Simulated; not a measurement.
Results of a calculation; reference values are marked as such.
Rn66+, 20 electrons, occupied as [Ar] 3d2 (the NIST ground configuration). Level of theory: Dirac Kohn-Sham, PBE, spin-unpolarised, spherical densities, point nucleus; open shells are shared between the two j in proportion to 2j + 1 (a radial shooting solver on a logarithmic mesh with Libxc functionals).

Unscreened Slater integrals over Kohn-Sham orbitals (cm^-1). Large and small components are both included.

integral,value
"F0(3d5/2,3d5/2)",1418000
"F2(3d5/2,3d5/2)",736680
"F4(3d5/2,3d5/2)",477480
"F0(3d5/2,3d3/2)",1439900
"F2(3d5/2,3d3/2)",742940
"G2(3d5/2,3d3/2)",722130
"G4(3d5/2,3d3/2)",467720
"F0(3d5/2,3p3/2)",1307100
"F2(3d5/2,3p3/2)",621690
"G1(3d5/2,3p3/2)",636990
"G3(3d5/2,3p3/2)",433020
"F0(3d5/2,3p1/2)",1378700
"G3(3d5/2,3p1/2)",489040
"F0(3d3/2,3d3/2)",1463300
"F2(3d3/2,3d3/2)",751040
"F0(3d3/2,3p3/2)",1324100
"F2(3d3/2,3p3/2)",618220
"G1(3d3/2,3p3/2)",619360
"G3(3d3/2,3p3/2)",420710
"F0(3d3/2,3p1/2)",1399100
"G1(3d3/2,3p1/2)",747270
"F0(3p3/2,3p3/2)",1244500
"F2(3p3/2,3p3/2)",616140
"F0(3p3/2,3p1/2)",1301600
"G2(3p3/2,3p1/2)",612210
"F0(3p1/2,3p1/2)",1371800

Run time: the run behind this needed 0.1 s of wall time on one thread (processor not recorded).
